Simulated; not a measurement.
Results at the PBE0-D4/def2-TZVP geometry: LUMO energy (PBE/def2-TZVPP) -0.38 eV; size of the dipole moment (PBE/def2-TZVPP) 2.05 D; HOMO–LUMO gap (B3LYP/def2-TZVPP) 6.83 eV.

Each molecule was computed in one conformer, which needn't be the lowest.

Problem. Which molecule gave them?
A. `NB(O)NCF`
B. `NC[SiH2][SiH2]Cl`
C. `NCSCF`
D. `[SiH3]CSSS`

Solution. C. The others give `NC[SiH2][SiH2]Cl`: -1.31, 1.23, 6.21; `NB(O)NCF`: -0.15, 1.62, 7.45; `[SiH3]CSSS`: -2.06, 2.02, 5.35.

B3LYP here is the variant with VWN-RPA as its local correlation; programs differ in this.

Wall times of runs on species here: PBE0-D4/def2-TZVP vibrational analysis (2 runs), 1.8 to 2.4 min each. They ran on 4 threads of Intel Xeon 6975P-C (where recorded). Some shared hosts; development build.
